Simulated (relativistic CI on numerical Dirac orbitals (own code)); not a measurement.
**What each ingredient does to the levels of Ac⁷⁹⁺**

Base calculation: Dirac-Coulomb-Breit CI, orbitals from a KLI potential per configuration, model QED (radiative potential, 1s self-energy scaled to tabulated hydrogen-like ionisation energies), unscaled Slater integrals.

Configurations in the expansion (outside the closed core 1s2): 2s²2p⁶, 2s²2p⁵3s, 2s²2p⁵3p, 2s²2p⁵3d, 2s2p⁶3s, 2s2p⁶3p, 2s2p⁶3d, 2s²2p⁵4s, 2s²2p⁵4p, 2s²2p⁵4d, 2s²2p⁵4f, 2s²2p⁴3s², 2s²2p⁴3s3p, 2s²2p⁴3s3d, 2s²2p⁴3p², 2s2p⁶4s. Levels of other configurations are missing.

Variants: (1) configuration mixing switched off. Shifts of the energy above 2s²2p⁶ ¹S0, in eV, for the lowest level and the first level of each name with at least 55 % of one term (blank where a level changes its place among those of its configuration and J or its character, or is not in the variant):

| Level | Base | Δ(1) |
| --- | --- | --- |
| 2s²2p⁶ ¹S0 | 0.0 | 0.0 |
| 2s²2p⁵3s ³P°2 | 12053.0 | -0.4 |
| 2s²2p⁵3s ¹P°1 | 12064.3 | -0.3 |
| 2s²2p⁵3p ³D3 | 13180.7 | -0.6 |
| 2s²2p⁵3p ¹P1 | 13181.7 | -0.3 |
| 2s²2p⁵3p ³P2 | 13198.2 | -0.7 |
| 2s²2p⁵3p ¹S0 | 13273.4 | +0.4 |
| 2s²2p⁵3d ³P°0 | 13383.0 | -0.9 |
| 2s²2p⁵3d ³P°1 | 13395.2 | -1.0 |
| 2s²2p⁵3d ³F°4 | 13592.0 | -1.3 |
| 2s²2p⁵3d ³D°3 | 13614.4 | -1.2 |
| 2s²2p⁵3d ¹P°1 | 13649.2 | -0.7 |
| 2s²2p⁵3s ³P°0 | 15374.6 | -0.1 |
| 2s²2p⁵3s ³P°1 | 15377.9 | -0.6 |
| 2s²2p⁵3p ³D1 | 15568.4 | -0.6 |
| 2s²2p⁵3p ³P0 | 15636.7 | +1.0 |
| 2s2p⁶3s ³S1 | 16028.8 | +0.6 |
| 2s2p⁶3s ¹S0 | 16078.5 | -0.9 |
| 2s2p⁶3p ³P°1 | 16235.5 | -0.9 |
| 2s2p⁶3p ³P°0 | 16237.1 | -2.5 |
| 2s²2p⁵3d ³F°2 | 16715.5 | -1.2 |
| 2s2p⁶3p ³P°2 | 17164.8 | -1.3 |

At this charge energies of transitions that change n are usually good to better than 1 %, and those within a shell (Δn = 0) to a few per cent.

Ionisation energy from the two ground configurations alone: base 23473.3 eV. The NIST ASD value (theoretical) is 23480 eV.

LS names give the leading component of a level, which can be under half, so a name can repeat, a term be missing and a line seem to break the LS rules.

Timing: of two timed runs behind this, the shorter took 0.93 s of wall time and the longer 1.1 s, on one thread (processor not recorded).
